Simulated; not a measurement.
Results of a calculation; reference values are marked as such.
Pu19+, 75 electrons, occupied as [Xe] 4f14 5d7. Level of theory: scalar-relativistic Kohn-Sham, PBE, spin-polarised, spherical densities, finite nucleus; open shells are filled with parallel spins first (spin-orbit coupling, left out, can overturn this in heavy ions); Fermi nuclear charge, rms radius 5.8948 fm (a radial shooting solver on a logarithmic mesh with Libxc functionals).

Normalised radial functions P(r) = r R(r), r in bohr:

r	5p down
0.001188	0.0082
0.00156	0.0126
0.002031	0.0191
0.002666	0.0292
0.003472	0.0438
0.004521	0.0653
0.005934	0.0973
0.007726	0.1406
0.01014	0.2002
0.01321	0.2717
0.01733	0.3522
0.02257	0.4187
0.02939	0.4402
0.03858	0.3674
0.05023	0.1643
0.06593	-0.1690
0.08585	-0.4952
0.1127	-0.5986
0.1467	-0.2766
0.1911	0.3692
0.2508	0.8534
0.3266	0.5921
0.4286	-0.3883
0.5582	-1.2802
0.7326	-1.4136
0.954	-0.8828
1.242	-0.3231
1.63	-0.0600
2.123	-0.0053

5p down: eigenvalue -590.37 eV, 3 radial nodes at r = 0.0580, 0.166, 0.389 bohr, <r> = 0.691 bohr, 90 % of the charge inside 0.973 bohr.

Time and hardware: the run behind this took 0.27 s (wall time) on one thread (processor not recorded).
